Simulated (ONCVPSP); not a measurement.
# americium (Am), ONCV: configuration errors across variants

```json
{"Element": "Am (Z = 95)", "Generator": "ONCVPSP 4.0.1", "Type": "optimised norm-conserving Vanderbilt (ONCV)", "Functional": "LDA (Perdew-Zunger)", "Relativity": "fully relativistic", "Frozen core": "[Xe] 4f14 5d10 5f7", "Valence charge": "10", "Reference configuration": "6s2 6p6 7s2", "Partial waves": "6s+7s: rc 2.40 bohr, ncon 4, nbas 7, qcut 6.4 1/bohr, 2 projectors; 6p: rc 2.90 bohr, ncon 3, nbas 7, qcut 5.2 1/bohr, 1 projector; d scattering state at 0.27 Ha: rc 2.40 bohr, ncon 3, nbas 7, qcut 4.1 1/bohr, 2 projectors, debl 3.2 Ha", "Local potential": "polynomial inside 1.95 bohr (lpopt 2, dvloc0 1 Ha)", "Core correction": "none"}
```

Open shells are filled in proportion to 2j + 1.

In the d channel the program set the typed energies aside and used 0.050, 3.250 Ha (j = l + 1/2; the other j can differ).

All-electron excitation energies from the reference (eV): (1) 6s2 6p6 7s1 6.666; (2) 6s2 6p6 7s0 18.819; (3) 6s2 6p6 7s1.5 2.675; (4) 6s2 6p6 6d1 7s0 9.053.

3 further variants failed, have other tests or another functional or relativity, and are left out.

Errors AE − PS in meV (a dash: test not solved or not reliable):

```csv
change,(1),(2),(3),(4),bound ghosts,GHOST(+) flags above zero
base,-19,-37,-4.0,+40,none,none
d: qcut 5,-19,-37,-4.0,+40,none,none
"local potential polynomial inside 1.95 bohr (lpopt 2, dvloc0 2 Ha)",-19,-38,-4.0,+40,none,none
s: nproj 3,-19,-37,-4.0,+40,none,s
p: rc 3.36,-19,-37,-4.0,+40,none,none
```

Give the same row for: s: qcut 6; p: qcut 4.8; d: qcut 3.8.

-19, -37, -4.0, +39; bound ghosts: none; GHOST(+) flags above zero: none.

Cost: 6 timed runs behind this took 11 to 12 s of wall time each (median 11 s), on one thread (processor not recorded).
